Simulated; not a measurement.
Rn, configuration [Rn]. Method: scalar-relativistic Kohn-Sham, r2SCAN, spin-polarised, spherical densities, finite nucleus; meta-GGA in the generalised Kohn-Sham scheme; Fermi nuclear charge, rms radius 5.6915 fm; computed with a radial shooting solver on a logarithmic mesh with Libxc functionals.

Local quantities along the radius. ELF = 1/(1 + alpha^2) is the electron localisation function; alpha = (tau - tau_W)/tau_unif compares the Pauli kinetic energy density with that of the uniform gas (summed over spins); -r V(r) is the screened charge that the Kohn-Sham potential of spin up presents (atomic units); s = |grad rho|/(2 (3 pi^2)^(1/3) rho^(4/3)) is the reduced gradient. tau is taken from the large components.

| r (bohr) | ELF | alpha | -r V(r) | s |
|---|---|---|---|---|
| 0.0006781 | 1.000 | 0.01974 | 85.67 | 1.131 |
| 0.0007894 | 1.000 | 0.02047 | 85.61 | 1.039 |
| 0.000919 | 1.000 | 0.02137 | 85.53 | 0.9585 |
| 0.00107 | 0.999 | 0.02248 | 85.44 | 0.8890 |
| 0.001246 | 0.999 | 0.02385 | 85.34 | 0.8293 |
| 0.00145 | 0.999 | 0.02555 | 85.22 | 0.7785 |
| 0.001688 | 0.999 | 0.02768 | 85.08 | 0.7359 |
| 0.001949 | 0.999 | 0.03021 | 84.93 | 0.7026 |
| 0.002269 | 0.999 | 0.03358 | 84.74 | 0.6742 |
| 0.002642 | 0.999 | 0.03792 | 84.53 | 0.6525 |
| 0.003076 | 0.998 | 0.04361 | 84.28 | 0.6372 |
| 0.003581 | 0.997 | 0.05118 | 83.99 | 0.6279 |
| 0.004168 | 0.996 | 0.06147 | 83.66 | 0.6248 |
| 0.004853 | 0.994 | 0.07576 | 83.28 | 0.6276 |
| 0.005649 | 0.991 | 0.09610 | 82.84 | 0.6365 |
| 0.006577 | 0.984 | 0.1258 | 82.34 | 0.6513 |
| 0.007656 | 0.972 | 0.1705 | 81.78 | 0.6714 |
| 0.008913 | 0.946 | 0.2390 | 81.14 | 0.6954 |
| 0.01038 | 0.893 | 0.3455 | 80.41 | 0.7196 |
| 0.01208 | 0.794 | 0.5097 | 79.57 | 0.7363 |
| 0.01406 | 0.641 | 0.7490 | 78.57 | 0.7323 |
| 0.01637 | 0.475 | 1.051 | 77.43 | 0.6893 |
| 0.01906 | 0.364 | 1.323 | 76.24 | 0.5956 |
| 0.02201 | 0.335 | 1.410 | 75.03 | 0.4737 |
| 0.02562 | 0.386 | 1.261 | 73.53 | 0.3550 |
| 0.02983 | 0.506 | 0.9880 | 71.95 | 0.2892 |
| 0.03473 | 0.639 | 0.7514 | 70.19 | 0.2848 |
| 0.04043 | 0.724 | 0.6169 | 68.21 | 0.3241 |
| 0.04707 | 0.740 | 0.5923 | 66.03 | 0.3859 |
| 0.05479 | 0.677 | 0.6909 | 63.63 | 0.4484 |
| 0.06379 | 0.531 | 0.9390 | 61.00 | 0.4772 |
| 0.07426 | 0.385 | 1.264 | 58.20 | 0.4255 |
| 0.08645 | 0.355 | 1.348 | 55.17 | 0.3000 |
| 0.1006 | 0.466 | 1.070 | 52.22 | 0.2107 |
| 0.1172 | 0.628 | 0.7697 | 49.04 | 0.2246 |
| 0.1364 | 0.710 | 0.6398 | 45.66 | 0.3102 |
| 0.1588 | 0.663 | 0.7135 | 42.09 | 0.4195 |
| 0.1848 | 0.468 | 1.067 | 38.38 | 0.4809 |
| 0.2152 | 0.299 | 1.532 | 34.65 | 0.3757 |
| 0.2485 | 0.352 | 1.357 | 31.30 | 0.1931 |
| 0.2893 | 0.570 | 0.8693 | 27.89 | 0.1582 |
| 0.3368 | 0.706 | 0.6460 | 24.48 | 0.2528 |
| 0.3921 | 0.701 | 0.6534 | 21.16 | 0.3897 |
| 0.4565 | 0.567 | 0.8742 | 18.11 | 0.5223 |
| 0.5314 | 0.369 | 1.308 | 15.32 | 0.5623 |
| 0.6186 | 0.321 | 1.453 | 13.01 | 0.4374 |
| 0.7202 | 0.486 | 1.029 | 10.96 | 0.3392 |
| 0.8384 | 0.647 | 0.7379 | 9.088 | 0.3908 |
| 0.9761 | 0.650 | 0.7341 | 7.397 | 0.5130 |
| 1.136 | 0.528 | 0.9450 | 5.904 | 0.6353 |
| 1.323 | 0.384 | 1.267 | 4.632 | 0.6846 |
| 1.54 | 0.356 | 1.346 | 3.682 | 0.6300 |
| 1.793 | 0.482 | 1.036 | 2.933 | 0.5793 |
| 2.087 | 0.655 | 0.7257 | 2.301 | 0.6283 |
| 2.43 | 0.744 | 0.5870 | 1.802 | 0.7735 |
| 2.806 | 0.743 | 0.5883 | 1.443 | 0.9935 |
| 3.267 | 0.665 | 0.7092 | 1.146 | 1.343 |
| 3.803 | 0.504 | 0.9919 | 0.8281 | 1.894 |
| 4.427 | 0.284 | 1.586 | 0.3961 | 2.811 |
| 5.154 | 0.106 | 2.897 | 0.1475 | 4.415 |
| 6 | 0.027 | 6.056 | 0.2002 | 7.396 |
| 6.985 | 0.005 | 14.80 | 0.1475 | 13.36 |
| 8.132 | 0.001 | 43.36 | 0.08293 | 26.30 |

On this mesh the ELF has minima near r = 0.022, 0.086, 0.22, 0.62, 1.5 bohr, which separate the shells, and maxima near 0.047 (0.74), 0.14 (0.71), 0.34 (0.71), 0.98 (0.65), 2.4 (0.74).

Run time: the run behind this took 0.33 s (wall time) on one thread (processor not recorded).
